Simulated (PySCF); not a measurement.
Electrostatic solvation of a mixed set.

All values: PBE0/pcSseg-1 (PySCF, non-relativistic), each on one gas-phase PBE0-D3(BJ)/def2-SVP geometry that isn't relaxed in the solvent. The solvent is an IEF-PCM continuum (van der Waals radii × 1.2). The model holds no explicit solvent molecules, cavitation or dispersion.

Question: Order them by E(solvent) − E(gas) in benzene (ε = 2.271), most negative first (kcal/mol).
A. `[CH3:1][C:2]([CH3:3])([CH3:4])[S:5](=[O:6])(=[O:7])[OH:8]` with C2–S5–O8–H 112°
B. `c1cc[n-]c1`
C. `[CH3:1][CH2:2][CH2:3][O:4][S:5]([CH3:6])(=[O:7])=[O:8]` with C1–C2–C3–O4 -54°, C2–C3–O4–S5 -67°, C3–O4–S5–C6 -154°
D. `[CH2:1]=[CH:2]/[CH:3]=[CH:4]/[CH:5]1[CH2:6][CH2:7][CH2:8]1` with C1–C2–C3–C4 180°, C3–C4–C5–C6 130°, C4–C5–C6–C7 142°, C5–C6–C7–C8 -20°, C6–C7–C8–C5 20°, C4–C5–C8–C7 -142°

Answer: B (-34.4), A (-4.5), C (-4.0), D (-1.1).

```tsv
SMILES	charge	ΔE (kcal/mol)	polarisation term (kcal/mol)	HOMO shift (eV)	dipole gas (D)	dipole solvent (D)	atoms
c1cc[n-]c1	-1	-34.4	-34.8	-2.78	–	–	9
CC(C)(C)S(=O)(=O)O	0	-4.5	-4.8	-0.02	4.02	4.51	18
CCCOS(C)(=O)=O	0	-4.0	-4.3	-0.06	2.96	3.33	18
C=C/C=C/C1CCC1	0	-1.1	-1.2	0.00	0.55	0.65	20
```

The ion comes first with 34.4 kcal/mol, the neutral species gain 4.5 at most. The polarisation term is half the interaction of the solute with the induced surface charges. No dipole is given for ions, as it depends on the origin.

Timing: 8 timed runs behind this (PBE0/pcSseg-1 NMR shielding; inputs of 9 to 20 atoms) took 5.7 to 89 s of wall time each (median 46 s), on one thread (processor not recorded).
